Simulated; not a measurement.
Ionisation ladder of rhenium, from Re I to Re XXII. Each ion is in the ground configuration listed by NIST, and IE = E(next ion) - E(this ion). Calculated with a radial shooting solver on a logarithmic mesh with Libxc functionals: Dirac Kohn-Sham, PBE, spin-unpolarised, spherical densities, finite nucleus; open shells fill j = l - 1/2 first; Fermi nuclear charge, rms radius 5.3698 fm.

species	configuration	E (hartree)	IE, Delta-SCF (eV)	-e(HOMO) (eV)	HOMO	<r> HOMO (bohr)	IE, NIST (eV)	kind	error (eV)
Re I	[Xe] 4f14 5d5 6s2	-16715.0202	9.157	4.808	5d5/2	1.99	7.834	exp.	+1.323
Re II	[Xe] 4f14 5d5 6s1	-16714.6837	16.209	12.342	5d5/2	1.89	16.6	semi-emp.	-0.391
Re III	[Xe] 4f14 5d5	-16714.0880	26.426	20.774	5d5/2	1.82	27	theory	-0.574
Re IV	[Xe] 4f14 5d4	-16713.1169	39.759	33.387	5d3/2	1.66	39	theory	+0.659
Re V	[Xe] 4f14 5d3	-16711.6557	53.166	46.304	5d3/2	1.58	52	theory	+1.266
Re VI	[Xe] 4f14 5d2	-16709.7019	67.455	60.175	5d3/2	1.51	67	theory	+0.455
Re VII	[Xe] 4f14 5d1	-16707.2230	82.508	74.863	5d3/2	1.46	82.71	semi-emp.	-0.202
Re VIII	[Xe] 4f14	-16704.1909	144.27	134.88	5p3/2	1.17	144.4	semi-emp.	-0.1
Re IX	[Kr] 4d10 4f14 5s2 5p5	-16698.8889	163.36	153.74	5p3/2	1.15	165	theory	-1.6
Re X	[Kr] 4d10 4f14 5s2 5p4	-16692.8855	182.87	173.05	5p3/2	1.13	187	theory	-4.1
Re XI	[Kr] 4d10 4f14 5s2 5p3	-16686.1651	202.77	192.76	5p3/2	1.11	208	theory	-5.2
Re XII	[Kr] 4d10 4f14 5s2 5p2	-16678.7133	243.39	226.68	4f7/2	0.560	236	theory	+7.4
Re XIII	[Kr] 4d10 4f13 5s2 5p2	-16669.7690	254.75	252.37	5p1/2	1.01	268	theory	-13.3
Re XIV	[Kr] 4d10 4f14 5s2	-16660.4071	294.50	276.97	4f7/2	0.551	291	theory	+3.5
Re XV	[Kr] 4d10 4f13 5s2	-16649.5845	330.55	312.28	4f7/2	0.538	330	theory	+0.5
Re XVI	[Kr] 4d10 4f12 5s2	-16637.4371	368.02	349.05	4f7/2	0.526	377	theory	-9.0
Re XVII	[Kr] 4d10 4f11 5s2	-16623.9125	401.13	387.23	4f7/2	0.514	403	theory	-1.9
Re XVIII	[Kr] 4d10 4f12	-16609.1711	425.91	406.22	4f7/2	0.518	429	theory	-3.1
Re XIX	[Kr] 4d10 4f11	-16593.5191	466.18	445.83	4f7/2	0.507	476	theory	-9.8
Re XX	[Kr] 4d10 4f10	-16576.3872	507.75	486.75	4f7/2	0.497	520	theory	-12.2
Re XXI	[Kr] 4d10 4f9	-16557.7277	550.59	528.96	4f7/2	0.488	570	theory	-19.4
Re XXII	[Kr] 4d10 4f8	-16537.4940	594.66	572.42	4f7/2	0.479	620	theory	-25.3

Reference values: NIST Atomic Spectra Database (exp. = measured, semi-emp. = semi-empirical, theory = theoretical value adopted there). Errors are taken from the NIST values before rounding. The ionisation energy per charge of the ion left behind rises most, in proportion, at Re VIII ([Xe] 4f14), from 11.787 to 18.034 eV. Against the entries that are not theoretical the mean signed error is +3.6 % and the largest +16.9 %. Spin polarisation and multiplet splitting are left out, so open shells lie too high by an amount that depends on their filling.

Beside tabulated values, note that spin-unpolarised runs miss the spin-polarisation part of the exchange energy of open shells.

Time and hardware: 23 timed runs behind this took 0.11 to 0.17 s of wall time each (median 0.13 s), on one thread (processor not recorded).
